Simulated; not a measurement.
Valence configurations of the fermium ion Fm3+ (all share [Rn]). All-electron calculation, scalar-relativistic Kohn-Sham, PBEsol, spin-unpolarised, spherical densities, point nucleus. Program: a radial shooting solver on a logarithmic mesh with Libxc functionals. Energies are relative to 5f11; eigenvalues in eV.

| valence | E (eV) | e(5f) | e(6d) | e(7p) | e(7s) |
|---|---|---|---|---|---|
| 5f11 | 0.000 | -34.870 | - | - | - |
| 5f10 6d1 | 12.997 | -39.730 | -25.202 | - | - |
| 5f9 7s2 | 30.558 | -48.987 | - | - | -28.685 |
| 5f7 7s2 7p2 | 102.70 | -67.279 | - | -23.910 | -34.059 |
| 5f9 6d2 | 29.251 | -44.715 | -26.840 | - | - |
| 5f9 6d1 7s1 | 29.725 | -46.829 | -28.272 | - | -27.624 |
| 5f10 7s1 | 12.809 | -41.764 | - | - | -26.628 |
| 5f9 6d1 7p1 | 38.072 | -48.426 | -29.480 | -20.208 | - |
| 5f10 7p1 | 20.750 | -43.380 | - | -19.645 | - |
| 5f6.5 6d0.5 7s2 7p2 | 117.71 | -70.013 | -39.111 | -24.113 | -34.447 |

NIST lists [Rn] 5f11 as the ground configuration; this level of theory agrees among the configurations tried. The energies are those of spherical spin-averaged densities, not of single terms.

Timing: 10 timed runs behind this took 0.16 to 0.19 s of wall time each (median 0.17 s), on one thread (processor not recorded).
